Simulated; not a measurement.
A set of 12 reactions (isomerisation), with CCSD(T)/CBS values in kJ/mol:

```tsv
reaction	ΔE
`CC[Si]C` → `C=C(C)[SiH3]`	-62.3
`N[SiH]1C=CN1` → `C=N/C=N/[SiH3]`	148.0
`CC(C)CC(=O)O` → `CC(C)(C)C(=O)O`	-5.5
`C[O][Ga]([CH3])[F]` → `[CH3][GaH][O]CF`	129.4
`C=C(N)C#N` → `N=C1CC1=N`	208.0
`O[SiH]1CS1` → `S[SiH]1CO1`	117.8
`O[SiH2]/C=[CH]\[GeH2][OH]` → `O[SiH](O)/C=[CH]\[GeH3]`	-83.7
`CSB(O)F` → `COB(F)S`	44.6
`NBOCN` → `COB(N)N`	-125.4
`BN[SiH2]CO` → `BN[SiH2]OC`	-120.2
`C[C@H]1[SiH2][C@@H]1Cl` → `C[Si]1(Cl)CC1`	-208.6
`CC=C=S` → `C#CSC`	66.1
```

Isolated molecules relaxed with PBE0-D4/def2-TZVP; ΔE leaves out vibrations. CCSD(T)/CBS is the MP2 limit (def2-TZVPP, def2-QZVPP) plus CCSD(T) − MP2 in def2-TZVPP, frozen cores. This one scheme is used for every species. Double bonds are as drawn, so ΔE can hold a change between cis and trans. DFT in def2-TZVPP. B3LYP here is the variant with VWN-RPA as its local correlation; programs differ in this. For Ga, Ge outer-core shells are correlated without core-valence functions, which leaves a few kJ/mol of doubt a bond. Scalar relativity is left out up to krypton. Each species was taken in one conformer, which may not be the lowest.

**Question.** Give the mean, mean absolute and largest difference (level minus CCSD(T)/CBS, kJ/mol) for: PBE-D4, PBE0-D4, B3LYP-D4, ωB97X-V, ωB97M-V, r2SCAN, B3LYP, HF/def2-TZVPP, MP2/def2-TZVPP, CCSD(T)/def2-TZVPP, MP2/def2-QZVPP, SCS-MP2/def2-QZVPP, MP2/CBS(def2), CCSD/CBS(def2). (Best estimate.)

**Answer.** Computed: 
| level | mean | mean absolute | largest |
| --- | --- | --- | --- |
| PBE-D4 | -0.5 | 11.2 | -36.2 |
| PBE0-D4 | -0.2 | 7.0 | -29.1 |
| B3LYP-D4 | -3.2 | 6.7 | -25.4 |
| ωB97X-V | -3.0 | 5.5 | -19.4 |
| ωB97M-V | -1.3 | 4.3 | -11.2 |
| r2SCAN | -2.3 | 6.2 | -22.0 |
| B3LYP | -3.1 | 7.8 | -28.3 |
| HF/def2-TZVPP | -6.8 | 11.8 | -40.3 |
| MP2/def2-TZVPP | 1.1 | 4.1 | 10.0 |
| CCSD(T)/def2-TZVPP | -1.2 | 3.0 | -13.3 |
| MP2/def2-QZVPP | 1.8 | 5.8 | 14.1 |
| SCS-MP2/def2-QZVPP | -0.5 | 4.4 | 12.2 |
| MP2/CBS(def2) | 2.3 | 6.8 | 19.2 |
| CCSD/CBS(def2) | -0.4 | 1.7 | -4.0 |

The largest T1 diagnostic in the set is 0.016, for `CC=C=S` (customary mark 0.02).

CCSD(T)/CBS is a level of theory with its own doubt, and the functionals carry their triple-zeta basis error, so these figures describe this set and don't rank the functionals.

Wall-clock times of runs on species here (8 to 17 atoms): PBE-D4/def2-TZVPP single point (24 runs), 1.5 to 9 s each on 2 to 4 threads, plus one NVIDIA H100 GPU for 4 of the runs; wB97X-V/def2-TZVPP single point (24 runs), 2.6 to 13 s each on 2 to 4 threads, plus one NVIDIA H100 GPU for 4 of the runs; CCSD(T)/def2-QZVPP single point, 20 s on one NVIDIA H100 GPU, with 2 threads; PBE0-D4/def2-TZVP vibrational analysis (14 runs), 62 s to 11 min each on 2 to 4 threads, plus one NVIDIA H100 GPU for one of the runs. They ran on various AMD EPYC, Arm Neoverse and Intel Xeon processors (where recorded). Some hosts and some GPUs were shared, so the times are rough. The program was a development build.
